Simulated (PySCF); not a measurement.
CN, charge +1, singlet, geometry from GFN2-xTB (a state made from the parent by changing its charge), with bond 1-2 at 1.3 times its length; PySCF with CAMB3LYP/def2-SV(P).

Input for PySCF:
```python
from pyscf import gto, scf, dft

mol = gto.M(
    atom='''
C     0.00000000    0.00000000   -0.92396584
N     0.00000000    0.00000000    0.50860505
''',
    basis='def2-sv(p)',
    charge=1,
    verbose=4,
)

mf = dft.RKS(mol)
mf.xc = 'camb3lyp'
mf.DIIS = scf.ADIIS
mf.kernel()
mf.analyze()
```

The log (banner, timings and long lists left out):

```
PySCF version 2.14.0

[INPUT] verbose = 4
[INPUT] num. atoms = 2
[INPUT] num. electrons = 12
[INPUT] charge = 1
[INPUT] spin (= nelec alpha-beta = 2S) = 0
[INPUT] symmetry False subgroup None
[INPUT] Mole.unit = angstrom
[INPUT] Symbol           X                Y                Z      unit          X                Y                Z       unit  Magmom
[INPUT]  1 C      0.000000000000   0.000000000000  -0.923965840000 AA    0.000000000000   0.000000000000  -1.746042386054 Bohr   0.0
[INPUT]  2 N      0.000000000000   0.000000000000   0.508605050000 AA    0.000000000000   0.000000000000   0.961124250071 Bohr   0.0

nuclear repulsion = 15.5143755982924
number of shells = 12
number of NR pGTOs = 48
number of NR cGTOs = 28
basis = def2-sv(p)
ecp = {}

******** <class 'pyscf.dft.rks.RKS'> ********
method = RKS
initial guess = minao
damping factor = 0
level_shift factor = 0
DIIS = <class 'pyscf.scf.diis.ADIIS'>
diis_start_cycle = 1
diis_space = 8
diis_damp = 0
SCF conv_tol = 1e-09
SCF conv_tol_grad = None
SCF max_cycles = 50
direct_scf = True
direct_scf_tol = 1e-13
XC library pyscf.dft.libxc version 7.1.2
    S. Lehtola, C. Steigemann, M. J. T. Oliveira, and M. A. L. Marques,  SoftwareX 7, 1–5 (2018)
XC functionals = camb3lyp
    T. Yanai, D. P. Tew, and N. C. Handy,  Chem. Phys. Lett. 393, 51 (2004)
radial grids:
    Treutler-Ahlrichs [JCP 102, 346 (1995); DOI:10.1063/1.469408] (M4) radial grids

becke partition: Becke, JCP 88, 2547 (1988); DOI:10.1063/1.454033
pruning grids: <function nwchem_prune>
grids dens level: 3
symmetrized grids: False
atomic radii adjust function: <function treutler_atomic_radii_adjust>
small_rho_cutoff = 0
Set gradient conv threshold to 3.16228e-05
Initial guess from minao.
tot grids = 28024
init E= -92.2335744061409
  HOMO = -0.296683511719567  LUMO = -0.282274421678134  gap/eV = 0.39209
cycle= 1 E= -91.818881531762  delta_E= 0.415  |g|= 0.607  |ddm|= 1.59
  HOMO = -0.856511959013149  LUMO = -0.709230439449565  gap/eV = 4.00773
cycle= 2 E= -90.9727386439924  delta_E= 0.846  |g|= 2.03  |ddm|= 1.64
  HOMO = -0.840753336465448  LUMO = -0.702161385330478  gap/eV = 3.77128
cycle= 3 E= -91.9147455800466  delta_E= -0.942  |g|= 0.375  |ddm|= 0.93
  HOMO = -0.801082845062542  LUMO = -0.625756536345486  gap/eV = 4.77087
cycle= 4 E= -91.819151435573  delta_E= 0.0956  |g|= 0.746  |ddm|= 0.647
  HOMO = -0.765114168350248  LUMO = -0.60921107791199  gap/eV = 4.24234
cycle= 5 E= -91.943429000843  delta_E= -0.124  |g|= 0.148  |ddm|= 0.337
  HOMO = -0.777675799172844  LUMO = -0.625930263055576  gap/eV = 4.12921
cycle= 6 E= -91.9412911472295  delta_E= 0.00214  |g|= 0.182  |ddm|= 0.187
  HOMO = -0.785067520641656  LUMO = -0.629177427106055  gap/eV = 4.24199
cycle= 7 E= -91.9487275632857  delta_E= -0.00744  |g|= 0.00906  |ddm|= 0.0981
  HOMO = -0.779870389086416  LUMO = -0.624419713301045  gap/eV = 4.23003
cycle= 8 E= -91.9487467704342  delta_E= -1.92e-05  |g|= 0.00439  |ddm|= 0.0125
  HOMO = -0.781799032960218  LUMO = -0.626160740617252  gap/eV = 4.23513
cycle= 9 E= -91.9487390553709  delta_E= 7.72e-06  |g|= 0.00744  |ddm|= 0.00724
  HOMO = -0.781790462693321  LUMO = -0.625973736743191  gap/eV = 4.23999
cycle= 10 E= -91.9487498093218  delta_E= -1.08e-05  |g|= 0.00304  |ddm|= 0.00564
  HOMO = -0.781085195753854  LUMO = -0.625507803740663  gap/eV = 4.23348
cycle= 11 E= -91.9487501960781  delta_E= -3.87e-07  |g|= 0.00282  |ddm|= 0.00312
  HOMO = -0.781311227425357  LUMO = -0.625631191831565  gap/eV = 4.23627
cycle= 12 E= -91.9487518939125  delta_E= -1.7e-06  |g|= 0.00058  |ddm|= 0.00184
  HOMO = -0.781316997449007  LUMO = -0.625671464176348  gap/eV = 4.23533
cycle= 13 E= -91.9487516003226  delta_E= 2.94e-07  |g|= 0.0013  |ddm|= 0.00101
  HOMO = -0.78133045856897  LUMO = -0.625664407782551  gap/eV = 4.23589
cycle= 14 E= -91.9487519669476  delta_E= -3.67e-07  |g|= 0.000273  |ddm|= 0.000571
  HOMO = -0.781337133538094  LUMO = -0.625659049455643  gap/eV = 4.23622
cycle= 15 E= -91.9487519518099  delta_E= 1.51e-08  |g|= 0.000384  |ddm|= 0.000381
  HOMO = -0.781327104491259  LUMO = -0.625656925242155  gap/eV = 4.23600
cycle= 16 E= -91.948751984472  delta_E= -3.27e-08  |g|= 8.33e-05  |ddm|= 0.000161
  HOMO = -0.781322103981713  LUMO = -0.625658864766263  gap/eV = 4.23581
cycle= 17 E= -91.9487519752357  delta_E= 9.24e-09  |g|= 0.000224  |ddm|= 0.000163
  HOMO = -0.781325472128457  LUMO = -0.625659159819797  gap/eV = 4.23590
cycle= 18 E= -91.9487519850281  delta_E= -9.79e-09  |g|= 8.24e-05  |ddm|= 7.91e-05
  HOMO = -0.781327589884699  LUMO = -0.62565904643787  gap/eV = 4.23596
cycle= 19 E= -91.9487519864231  delta_E= -1.4e-09  |g|= 2.69e-05  |ddm|= 6.09e-05
  HOMO = -0.781327559995638  LUMO = -0.625658906493372  gap/eV = 4.23596
cycle= 20 E= -91.9487519862872  delta_E= 1.36e-10  |g|= 3.82e-05  |ddm|= 1.05e-05
  HOMO = -0.781326442996134  LUMO = -0.62565884184193  gap/eV = 4.23593
cycle= 21 E= -91.9487519866246  delta_E= -3.37e-10  |g|= 7.51e-06  |ddm|= 2.31e-05
  HOMO = -0.781326870602405  LUMO = -0.625658860823408  gap/eV = 4.23594
Extra cycle  E= -91.9487519865588  delta_E= 6.58e-11  |g|= 2.19e-05  |ddm|= 2.14e-05
converged SCF energy = -91.9487519865588
**** SCF Summaries ****
Total Energy =                         -91.948751986558790
Nuclear Repulsion Energy =              15.514375598292382
One-electron Energy =                 -149.771451360726417
Two-electron Energy =                   42.308323775875252
Two-electron Coulomb Energy =           53.763691292889867
DFT Exchange-Correlation Energy =      -11.455367517014617
HOMO-LUMO gap [eV] =                     4.235942305061442
**** MO energy ****
MO #1   energy= -14.9517472463111  occ= 2
MO #2   energy= -10.8884967266577  occ= 2
MO #3   energy= -1.32390689702138  occ= 2
MO #4   energy= -0.941767197724529 occ= 2
MO #5   energy= -0.781326870602413 occ= 2
MO #6   energy= -0.781326870602405 occ= 2
MO #7   energy= -0.625658860823408 occ= 0
MO #8   energy= -0.405713051655921 occ= 0
MO #9   energy= -0.40571305165592  occ= 0
MO #10  energy= -0.0800217861896768 occ= 0
MO #11  energy= 0.0815511612444531 occ= 0
MO #12  energy= 0.186850176617974  occ= 0
MO #13  energy= 0.20205785904784   occ= 0
MO #14  energy= 0.202057859047843  occ= 0
 ** Mulliken pop on meta-lowdin orthogonal AOs  **
 ** Mulliken pop  **
pop of  0 C 1s            1.99994
pop of  0 C 2s            1.42582
pop of  0 C 3s            0.00816
pop of  0 C 2px           0.78628
pop of  0 C 2py           0.78628
pop of  0 C 2pz           0.32054
pop of  0 C 3px           0.00380
pop of  0 C 3py           0.00380
pop of  0 C 3pz           0.00567
pop of  0 C 3dxy          0.00000
pop of  0 C 3dyz          0.00203
pop of  0 C 3dz^2         0.00192
pop of  0 C 3dxz          0.00203
pop of  0 C 3dx2-y2       0.00000
pop of  1 N 1s            1.99993
pop of  1 N 2s            1.66094
pop of  1 N 3s            0.00558
pop of  1 N 2px           1.20532
pop of  1 N 2py           1.20532
pop of  1 N 2pz           0.56675
pop of  1 N 3px           0.00104
pop of  1 N 3py           0.00104
pop of  1 N 3pz           0.00273
pop of  1 N 3dxy          0.00000
pop of  1 N 3dyz          0.00154
pop of  1 N 3dz^2         0.00204
pop of  1 N 3dxz          0.00154
pop of  1 N 3dx2-y2       0.00000
 ** Mulliken atomic charges  **
charge of    0C =      0.65376
charge of    1N =      0.34624

WARN: System has nonzero charge 1; the dipole moment is origin-dependent.
Location of origin: [0. 0. 0.]

Dipole moment(X, Y, Z, Debye): -0.00000,  0.00000, -2.76363
```
